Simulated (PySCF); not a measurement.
C₈H₉N₃O₂. Atoms are numbered in the order given.

```xyz
22

C      1.3468     3.7151     0.0000
O     -0.0470     3.4700     0.0000
C     -0.4552     2.2239     0.0000
N     -1.6734     1.8033     0.0000
N     -1.5906     0.4298     0.0000
C     -0.3332     0.1147     0.0000
C      0.3134    -1.1674     0.0000
C      1.6743    -1.4553     0.0000
C      1.8012    -2.8596     0.0000
C      0.5192    -3.3800     0.0000
N     -0.3785    -2.3562     0.0000
C     -1.8153    -2.5100     0.0000
O      0.4564     1.2297     0.0000
H      1.8251     3.2915     0.8966
H      1.8251     3.2915    -0.8966
H      1.4624     4.8047     0.0000
H      2.4711    -0.7152     0.0000
H      2.7239    -3.4354     0.0000
H      0.1758    -4.4125     0.0000
H     -2.0487    -3.5819     0.0000
H     -2.2598    -2.0343     0.8844
H     -2.2598    -2.0343    -0.8844
```

Coordinates come from a PBE0-D3(BJ)/def2-SVP optimisation. The structure was generated by enumeration, and PubChem lists no compound with its InChIKey, so it may never have been made. Other conformers were not sampled.

Level of theory: PBE0/def2-SVP (PySCF).

ESP charges are fitted to the potential on shells at 1.4 to 2.0 van der Waals radii. Atomic charges (e):

| atom | Löwdin | Mulliken | meta-Löwdin | ESP fit | IAO |
|---|---|---|---|---|---|
| C1 | 0.08 | 0.11 | -0.08 | -0.07 | -0.20 |
| O2 | -0.06 | -0.30 | -0.30 | -0.41 | -0.29 |
| C3 | 0.06 | 0.33 | 0.45 | 0.93 | 0.47 |
| N4 | -0.13 | -0.14 | -0.24 | -0.58 | -0.26 |
| N5 | -0.11 | -0.18 | -0.22 | -0.23 | -0.24 |
| C6 | 0.02 | 0.18 | 0.25 | 0.56 | 0.26 |
| C7 | -0.06 | 0.04 | 0.00 | -0.38 | 0.00 |
| C8 | -0.06 | -0.05 | -0.16 | -0.13 | -0.20 |
| C9 | -0.09 | -0.06 | -0.17 | -0.23 | -0.21 |
| C10 | -0.01 | 0.08 | -0.07 | -0.29 | -0.09 |
| N11 | 0.06 | -0.30 | -0.01 | 0.39 | -0.04 |
| C12 | 0.03 | 0.10 | -0.20 | -0.39 | -0.30 |
| O13 | -0.02 | -0.27 | -0.29 | -0.38 | -0.29 |
| H14 | 0.03 | 0.06 | 0.11 | 0.09 | 0.14 |
| H15 | 0.03 | 0.06 | 0.11 | 0.09 | 0.14 |
| H16 | 0.04 | 0.07 | 0.13 | 0.13 | 0.17 |
| H17 | 0.03 | 0.01 | 0.12 | 0.15 | 0.15 |
| H18 | 0.03 | 0.02 | 0.11 | 0.17 | 0.15 |
| H19 | 0.03 | 0.04 | 0.12 | 0.18 | 0.15 |
| H20 | 0.03 | 0.05 | 0.11 | 0.15 | 0.15 |
| H21 | 0.04 | 0.07 | 0.13 | 0.12 | 0.17 |
| H22 | 0.04 | 0.07 | 0.13 | 0.12 | 0.17 |

Computed Mayer and Wiberg (Löwdin basis) orders of the bonds:
```
bond     Mayer  Wiberg
-------  -----  ------
C1–O2     0.91    1.09
O2–C3     1.20    1.39
C3–N4     1.69    1.85
N4–N5     1.11    1.31
N5–C6     1.69    1.83
C6–C7     1.08    1.15
C7–C8     1.44    1.45
C8–C9     1.33    1.39
C9–C10    1.45    1.53
C7–N11    1.18    1.23
C10–N11   1.21    1.31
N11–C12   0.95    1.05
C3–O13    1.08    1.28
C6–O13    1.12    1.22
C1–H14    0.97    0.97
C1–H15    0.97    0.97
C1–H16    0.98    0.97
C8–H17    1.00    0.94
C9–H18    1.00    0.94
C10–H19   0.98    0.95
C12–H20   0.97    0.96
C12–H21   0.96    0.95
C12–H22   0.96    0.95
```
